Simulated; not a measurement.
Fractional charge and spin in the 7s shell of copernicium: the spin-up occupation runs from 0 to 1 and the spin-down occupation from 0 to 1; the fullest corner is Cn, [Rn] 5f14 6d10 7s(up 1, down 1). Method: scalar-relativistic Kohn-Sham, BLYP, spin-polarised, spherical densities, point nucleus; computed with a radial shooting solver on a logarithmic mesh with Libxc functionals. Energy (eV) minus the two flat planes that join the four corners (they meet along the diagonal where the two added fractions sum to one electron); zero is where a piecewise linear energy would lie.

\begin{tabular}{lrrrrr}
down \ up & 0 & 0.25 & 0.5 & 0.75 & 1 \\ \hline
0 & 0.000 & -0.837 & -1.112 & -0.830 & 0.000 \\
0.25 & -0.837 & -1.072 & -0.754 & 0.110 & -0.773 \\
0.5 & -1.112 & -0.754 & 0.147 & -0.702 & -1.024 \\
0.75 & -0.830 & 0.110 & -0.702 & -0.989 & -0.763 \\
1 & 0.000 & -0.773 & -1.024 & -0.763 & 0.000 \\
\end{tabular}

Corners above the fullest one (they belong to Cn+ and the next ion): (up 1, down 0) 13.381 eV, (up 0, down 1) 13.381 eV, (up 0, down 0) 35.899 eV. With half an added electron in each spin the energy lies 0.147 eV from the planes, and with half an added electron in spin up alone -1.112 eV. The planes are only a guide here: the flat-plane condition holds for ground states with one frontier orbital, while this shell lies below other occupied shells, so the corners above the fullest one are inner-hole states and not the ground states of those ions.

Run times: 15 timed runs behind this needed 0.33 to 0.43 s of wall time each (median 0.35 s), on one thread (processor not recorded).
